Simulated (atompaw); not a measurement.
# Plane-wave convergence, PAW (atompaw) potential for nobelium (No)

```
Element                 : nobelium (No)
Generator               : atompaw 4.2.0.5
Type                    : PAW
Functional              : PBE
Relativity              : scalar-relativistic
Frozen core             : [Rn]
Valence charge          : 16
Reference configuration : 5f14 6d0 7s1.5 7p0.5
Partial waves           : 7s (bound): rc 3.00 bohr; 7s channel at 1.55 Ry: rc 3.00 bohr; 7p (bound): rc 3.00 bohr; 7p channel at 4.95 Ry: rc 3.00 bohr; 6d (bound, empty): rc 3.00 bohr; 6d channel at 0.4 Ry: rc 3.00 bohr; 5f (bound): rc 1.65 bohr; 5f channel at -0.1 Ry: rc 1.65 bohr
Local potential         : bessel scheme, radius 2.05 bohr
Core correction         : smooth core density matched at 2.35 bohr
Augmentation charge     : sinc compensation charge, radius 2.85 bohr; PAW radius 3.00 bohr; waves and projectors: custom rrkj gramschmidtortho
```

The pseudo-atom Hamiltonian at the reference potential is diagonalised in spherical Bessel functions j_l(qr) that vanish at 20 bohr, with q² up to the cutoff. All-electron valence levels (Ry): 7s -0.3527, 7p -0.0921, 6d -0.0675, 5f -0.5044.

How do the lowest levels (Ry) of each channel move with the cutoff, and are there ghosts?

```csv
cutoff (Ry),s #1,p #1,p #2,d #1,d #2,f #1,f #2,Σ f·Δε (mRy)
8,-0.3527,-0.0980,0.0285,-0.0581,0.0407,0.0752,0.1919,8117.8
15,-0.3527,-0.2539,-0.0914,-0.0673,0.0383,0.0752,0.1915,8114.4
25,-0.3527,-0.2706,-0.0919,-0.0674,0.0383,-0.0195,0.0758,6788.2
40,-0.3527,-0.2721,-0.0920,-0.0674,0.0383,-0.4798,0.0753,344.4
50,-0.3527,-0.2724,-0.0920,-0.0674,0.0383,-0.5027,0.0753,23.1
70,-0.3527,-0.2726,-0.0920,-0.0674,0.0383,-0.5038,0.0753,8.7
100,-0.3527,-0.2726,-0.0920,-0.0674,0.0383,-0.5043,0.0753,1.5
140,-0.3527,-0.2726,-0.0920,-0.0674,0.0383,-0.5043,0.0753,0.4
400,-0.3527,-0.2726,-0.0920,-0.0674,0.0383,-0.5044,0.0753,0.0
```

Result: ghost state, extra bound levels that the all-electron valence spectrum of the same l lacks: p at -3.7 eV (a true bound ghost makes a file unfit for plane-wave use); 10 mRy is reached at 70 Ry and 1 mRy at 110 Ry.

The atompaw run behind this took 97 s (wall time) on one thread (processor not recorded).
